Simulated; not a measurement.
Pulling on the Ga1–H2 bond in GaH5O (SMILES O.[GaH3]) (multiplicity 1 held, fragments rigid). Energies count from the point at 1.574 Å.
Geometry at that point (charge 0, multiplicity 1):
```xyz
7

Ga    -0.450     0.232    -0.071
H     -0.654     0.709     1.415
H      0.141     1.263    -1.116
H     -1.224    -1.025    -0.619
O      1.467    -0.835     0.301
H      2.141    -0.233     0.640
H      1.818    -1.216    -0.513
```

Restricted levels (R-, RO-) in cc, def2 and unpolarised 6-31G sets keep to the state of the molecule at rest. Active spaces are followed from a long bond inwards. Levels need not reach the same state.

Correlated levels freeze the cores. Filled d and f shells under p-block atoms count as core.

Run with Gaussian orbitals. Each number belongs to the level named beside it.

R-PBE/cc-pVTZ gives 102.68 kcal/mol for the energy at R = 5.038 Å.

Question: Predict the shift from PBE, with its sign, for: R-r2SCAN/cc-pVTZ, R-B3LYP/cc-pVTZ, R-wB97X-V/cc-pVTZ, R-MP2/cc-pVTZ, R-CCSD(T)/cc-pVTZ, SC-NEVPT2 on CASSCF(2,2)/cc-pVTZ, FIC-MRCISD+Q on CASSCF(2,2)/cc-pVTZ.

Answer: R-r2SCAN/cc-pVTZ 9.16; R-B3LYP/cc-pVTZ 9.27; R-wB97X-V/cc-pVTZ 36.00; R-MP2/cc-pVTZ 17.54; R-CCSD(T)/cc-pVTZ -30.31; SC-NEVPT2 on CASSCF(2,2)/cc-pVTZ -20.40; FIC-MRCISD+Q on CASSCF(2,2)/cc-pVTZ -16.76 kcal/mol. 4 of 7 lie above PBE; the widest gap is to R-wB97X-V/cc-pVTZ. Restricted coupled cluster breaks down on a bond stretched this far: the drop of R-CCSD(T) below both multireference levels is a failure of the method, not the bond's true energy.

Doubts at one or more of the structures used: a restricted determinant that unrestricted orbitals would lower (R-PBE/cc-pVTZ, R-r2SCAN/cc-pVTZ, R-B3LYP/cc-pVTZ, R-wB97X-V/cc-pVTZ, R-MP2/cc-pVTZ, R-CCSD(T)/cc-pVTZ); other coupled-cluster roots lie near (R-CCSD(T)/cc-pVTZ); T1 above 0.05 (R-CCSD(T)/cc-pVTZ).
